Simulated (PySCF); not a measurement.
In(AsH3)Me3, C3H12AsIn.
Bonds: In1–As2, In1–C6, In1–C10, In1–C14. Hydrogens: H3, H4, H5 on As2; H7, H8, H9 on C6; H11, H12, H13 on C10; H15, H16, H17 on C14.

Level of theory: PBE0-D3(BJ)/def2-SVP geometry optimisation, gas phase, def2 core potentials past Kr in PySCF 2.14.0.

Question: Give the optimised bond lengths and angles.

Answer: 
```json
{"bond": "In1–As2", "length (Å)": "3.002"}
{"bond": "In1–C6, In1–C10, In1–C14", "length (Å)": "2.183"}
{"bond": "As2–H3, As2–H4, As2–H5", "length (Å)": "1.516"}
{"bond": "C6–H7 and 8 like bonds", "length (Å)": "1.101"}
```

Bonds in one row agree within 0.01 Å and their mean is given. A selection of angles:
```json
{"angle": "As2–In1–C6", "degrees": "93.5"}
{"angle": "As2–In1–C14", "degrees": "95.8"}
{"angle": "C6–In1–C10", "degrees": "119.5"}
{"angle": "In1–As2–H3", "degrees": "119.0"}
{"angle": "In1–As2–H4", "degrees": "122.4"}
{"angle": "In1–As2–H5", "degrees": "122.8"}
{"angle": "H3–As2–H4", "degrees": "95.3"}
{"angle": "In1–C6–H7", "degrees": "109.5"}
{"angle": "In1–C6–H8", "degrees": "111.4"}
{"angle": "H7–C6–H8", "degrees": "107.5"}
{"angle": "H8–C6–H9", "degrees": "108.8"}
```

In1 (indium bonded to As and 3 C) has angles from 93.5° to 119.7°. As2 (arsenic bonded to In and 3 H) has angles from 95.3° to 122.8°. All 3 C–In bonds measure 2.182 to 2.183 Å.

Point group: near C3, missed by 0.14 Å at most; the miss may be what the optimiser left on a soft mode. Stationary, but not proved a minimum.

The PBE0-D3(BJ)/def2-SVP geometry optimisation behind this (17 atoms in its input) took 3.5 min of wall time on one thread of Arm Neoverse N1, with a peak memory of 0.64 GiB. The host was shared with other jobs, which can slow a run.
